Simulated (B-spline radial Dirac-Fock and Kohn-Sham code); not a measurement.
Method: Dirac-Fock ΔSCF + Breit + QED. Computed with a B-spline atomic structure program. No correlation.

Question: Identify the element and charge state from the binding energies below (tabulated ground configuration; the least bound level is included).

```
level  binding energy (eV)
   1s              58527.2
   2s              14161.9
   2p              13456.9
```

Answer: Tb⁶⁰⁺: Z = 65 with 5 electrons, [He] 2s2 2p1. The hydrogen-like estimate √(E/Ry) = 65.6 for the K level lies 0.6 above Z (screening lowers it, relativity raises it); the outermost level, at 13456.9 eV, fixes the charge.

Question: An atom or ion in its tabulated ground configuration has these computed binding energies (the last is its least bound level). Which is it?

```csv
level,binding energy (eV)
1s,88933.9
2p1/2,16129.3
3p1/2,4478.0
4s,1754.3
4p1/2,1623.7
4p3/2,1492.6
4f,986.0
```

Answer: Pb²⁸⁺: Z = 82 with 54 electrons, [Kr] 4d10 4f8. The hydrogen-like estimate √(E/Ry) = 80.8 for the K level lies 1.2 below Z (screening lowers it, relativity raises it); the outermost level, at 986.0 eV, fixes the charge.

Question: Identify the element and charge state from the binding energies below (tabulated ground configuration; the least bound level is included).

| level | binding energy (eV) |
| --- | --- |
| 1s | 116889.7 |
| 2p1/2 | 24513.0 |
| 2p3/2 | 20903.4 |
| 3s | 9247.7 |
| 3p1/2 | 8912.7 |
| 3p3/2 | 8025.2 |
| 3d | 7422.9 |

Answer: Pa⁶⁴⁺: Z = 91 with 27 electrons, [Ar] 3d9. The hydrogen-like estimate √(E/Ry) = 92.7 for the K level lies 1.7 above Z (screening lowers it, relativity raises it); the outermost level, at 7422.9 eV, fixes the charge.

Question: Identify the element and charge state from the binding energies below (tabulated ground configuration; the least bound level is included).

```tsv
level	binding energy (eV)
1s	25880.0
2s	5737.9
2p	5450.6
```

Answer: Rh³⁷⁺: Z = 45 with 8 electrons, [He] 2s2 2p4. The hydrogen-like estimate √(E/Ry) = 43.6 for the K level lies 1.4 below Z (screening lowers it, relativity raises it); the outermost level, at 5450.6 eV, fixes the charge.

Question: An atom or ion in its tabulated ground configuration has these computed binding energies (the last is its least bound level). Which is it?

| level | binding energy (eV) |
| --- | --- |
| 1s | 150254.1 |
| 2s | 35569.2 |
| 2p1/2 | 34713.6 |
| 3s | 14128.5 |
| 3p | 12749.3 |

Answer: Fm⁸⁴⁺: Z = 100 with 16 electrons, [Ne] 3s2 3p4. The hydrogen-like estimate √(E/Ry) = 105.1 for the K level lies 5.1 above Z (screening lowers it, relativity raises it); the outermost level, at 12749.3 eV, fixes the charge.
